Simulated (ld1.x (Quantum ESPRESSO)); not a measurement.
protactinium, TM semilocal: configuration errors across variants

| Item | Value |
| --- | --- |
| Element | Pa (Z = 91) |
| Generator | ld1.x (Quantum ESPRESSO) 7.5 |
| Type | norm-conserving Troullier–Martins (semilocal form) |
| Functional | PBE |
| Relativity | scalar-relativistic |
| Frozen core | [Rn] |
| Valence charge | 5 |
| Reference configuration | 5f2 6d1 7s2 7p0 |
| Partial waves | 7p (bound, empty): rc 3.30 bohr; 6d (bound): rc 3.25 bohr; 5f (bound): rc 1.30 bohr; 7s (bound): rc 3.25 bohr |
| Local potential | the s channel |
| Core correction | a·sin(br)/r model core inside 1.05 bohr |

All-electron excitation energies from the reference (eV): (1) 5f2 6d1 7s1 7p0 6.588; (2) 5f2 6d1 7s0 7p0 18.413; (3) 5f2 6d0 7s0 7p0 36.300; (4) 5f1 6d1 7s2 7p0 7.316; (5) 5f1 6d2 7s2 7p0 1.019; (6) 5f2 6d2 7s1 7p0 1.860; (7) 5f1 6d2 7s1 7p0 8.048.

A semilocal file is local in each channel, so a ghost entry of none says nothing of the separable form that plane-wave codes build from it.

1 further variants failed, have other tests or too few solved ones, and are left out.

Errors AE − PS in meV (a dash: test not solved or not reliable):

| change | (1) | (2) | (3) | (4) | (5) | (6) | (7) | bound ghosts |
| --- | --- | --- | --- | --- | --- | --- | --- | --- |
| base | -11 | -70 | -296 | -574 | -366 | -20 | -320 | none |
| wave 6d (bound): rc 3.25 bohr becomes 6d (bound): rc 2.10 bohr | -11 | -70 | -294 | -580 | -376 | -19 | -332 | none |
| all radii but the core radius scaled by about 0.94 (s 3.06, p 3.12, d 3.06, f 1.22 bohr) | -10 | -68 | -304 | -499 | -350 | -17 | -322 | none |
| wave 7p (bound): rc 3.30 bohr becomes 7p (bound): rc 3.42 bohr | -11 | -70 | -296 | -574 | -366 | -20 | -320 | none |
| wave 5f (bound): rc 1.30 bohr becomes 5f (bound): rc 1.32 bohr | -11 | -70 | -296 | -574 | -366 | -20 | -320 | none |

Task: Give the same row for: wave 7s (bound): rc 3.25 bohr becomes 7s (bound): rc 3.10 bohr.

Result: -11, -69, -302, -532, -355, -18, -318; bound ghosts: none.

Cost: 6 timed runs behind this took 2.2 to 3.4 s of wall time each (median 2.3 s), on one thread (processor not recorded).
